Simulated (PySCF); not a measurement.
## Finite-field polarisability of Ca²⁺ (calcium, charge +2)

[Ar], closed-shell 1S. Computed with PySCF 2.14 in ANO-RCC-VTZP, with the spin-free X2C one-electron Hamiltonian (Gaussian nucleus). Frozen: [Ne]. Energy changes in a uniform field (μhartree):

```
axis  F (au)        HF       MP2      CCSD   CCSD(T)
   x  0.0084   -99.683   -99.162   -98.986   -98.978
   x  0.0168  -398.783  -396.701  -395.997  -395.969
```

Problem. Derive α along x at CCSD(T) from the two fields.

Solution. With ΔE = −αF²/2 − γF⁴/24, α = −(16 ΔE(F) − ΔE(2F))/(6F²) = 2.805 bohr³.

Problem. And the mean polarisability at each level?

Solution. HF 2.825, MP2 2.811, CCSD 2.806, CCSD(T) 2.805 bohr³.

The basis has no added diffuse functions, which lowers α.
